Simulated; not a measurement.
The numbers below are computed, except where a source is named.
All-electron atom: Mo4+ in [Kr] 4d2 (the NIST ground configuration). Level of theory: Dirac Kohn-Sham, PBE, spin-unpolarised, spherical densities, finite nucleus; open shells are shared between the two j in proportion to 2j + 1; Fermi nuclear charge, rms radius 4.4091 fm (a radial shooting solver on a logarithmic mesh with Libxc functionals).

Unscreened Slater integrals over Kohn-Sham orbitals (eV). Large and small components are both included. Empty in this configuration: 5s1/2.

\begin{tabular}{lr}
integral & value \\ \hline
F0(4d5/2,4d5/2) & 16.127 \\
F2(4d5/2,4d5/2) & 8.2513 \\
F4(4d5/2,4d5/2) & 5.4518 \\
F0(4d5/2,4d3/2) & 16.180 \\
F2(4d5/2,4d3/2) & 8.2766 \\
G2(4d5/2,4d3/2) & 8.2738 \\
G4(4d5/2,4d3/2) & 5.4665 \\
F0(4d5/2,4p3/2) & 17.862 \\
F2(4d5/2,4p3/2) & 8.9473 \\
G1(4d5/2,4p3/2) & 11.210 \\
G3(4d5/2,4p3/2) & 6.8939 \\
F0(4d5/2,4p1/2) & 18.004 \\
G3(4d5/2,4p1/2) & 6.8295 \\
F0(4d5/2,5s1/2) & 11.383 \\
G2(4d5/2,5s1/2) & 2.1992 \\
F0(4d3/2,4d3/2) & 16.233 \\
F2(4d3/2,4d3/2) & 8.3029 \\
F0(4d3/2,4p3/2) & 17.937 \\
F2(4d3/2,4p3/2) & 9.0042 \\
G1(4d3/2,4p3/2) & 11.304 \\
G3(4d3/2,4p3/2) & 6.9525 \\
F0(4d3/2,4p1/2) & 18.080 \\
G1(4d3/2,4p1/2) & 11.221 \\
F0(4d3/2,5s1/2) & 11.399 \\
G2(4d3/2,5s1/2) & 2.1645 \\
F0(4p3/2,4p3/2) & 20.367 \\
F2(4p3/2,4p3/2) & 10.767 \\
F0(4p3/2,4p1/2) & 20.588 \\
G2(4p3/2,4p1/2) & 10.863 \\
F0(4p3/2,5s1/2) & 11.870 \\
G1(4p3/2,5s1/2) & 1.0595 \\
F0(4p1/2,4p1/2) & 20.819 \\
F0(4p1/2,5s1/2) & 11.909 \\
G1(4p1/2,5s1/2) & 1.0260 \\
F0(5s1/2,5s1/2) & 9.6849 \\
\end{tabular}

Cost: the calculation behind this took 0.15 s of wall time on one thread (processor not recorded).
